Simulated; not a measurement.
`C[N](C)[InH][F]` + `[F][ZnH]` → `[F][InH][F]` + `C[N](C)[ZnH]`  (redistribution)

Computed with an electronic-structure code on PBE0-D4/def2-TZVP structures; ΔE is electronic, products minus reactants. CCSD(T)/CBS is the MP2 limit (def2-TZVPP, def2-QZVPP) plus CCSD(T) − MP2 in def2-TZVPP, frozen cores. DFT in def2-TZVPP. Elements past krypton have def2 core potentials. For In outer-core shells are correlated without core-valence functions, which leaves a few kJ/mol of doubt a bond. Scalar relativity is left out up to krypton. Each species was taken in one conformer, which may not be the lowest.

| level | ΔE (kcal/mol) | difference from CCSD(T)/CBS |
| --- | --- | --- |
| LDA (SPW92) | 7.3 | -2.0 |
| PBE-D4 | 6.3 | -3.0 |
| revPBE-D4 | 5.4 | -3.9 |
| BLYP-D4 | 6.5 | -2.8 |
| PBE0-D4 | 6.8 | -2.5 |
| r2SCANh-D4 | 6.6 | -2.7 |
| ωB97X-V | 6.9 | -2.4 |
| B2PLYP | 7.1 | -2.2 |
| PBE | 6.0 | -3.3 |
| BLYP | 5.9 | -3.4 |
| r2SCAN | 6.3 | -3.0 |
| CAM-B3LYP | 6.7 | -2.6 |
| LC-ωPBE | 5.9 | -3.4 |
| CCSD(T)/def2-SVP | 7.4 | -1.9 |
| MP2/def2-QZVPP | 9.1 | -0.2 |
| HF/CBS(def2) | 7.6 | -1.7 |
| CCSD(T)/CBS | 9.3 | 0 |

Largest T1 diagnostic among the species: 0.018.

In def2-TZVPP, CCSD(T) changes the Hartree–Fock value by +1.1 kcal/mol (the triples alone add −0.1 kcal/mol) and MP2 by +1.1 kcal/mol. From BLYP to BHLYP (50 % exact exchange), in def2-TZVPP and without D4, ΔE moves by +1.1 kcal/mol. At CCSD(T), def2-SVP lies −1.9 kcal/mol from the extrapolated value and def2-TZVPP −1.1 kcal/mol.

CCSD(T)/CBS has its own doubt, a few kJ/mol and more with outer-core shells, so smaller differences from it don't rank the levels.

Wall times of runs on species here (3 to 12 atoms): revPBE-D4/def2-TZVPP single point (4 runs), 0.76 to 1.9 s each; PBE0-D4/def2-TZVPP single point (4 runs), 0.81 to 2.6 s each; wB97X-V/def2-TZVPP single point (4 runs), 2 to 7 s each; CCSD(T)/def2-TZVPP single point (2 runs), 13 s to 2.5 min each. They ran on 2 to 4 threads of various AMD EPYC, Arm Neoverse and Intel Xeon processors (where recorded). Some hosts were shared with other jobs. The program was a development build.
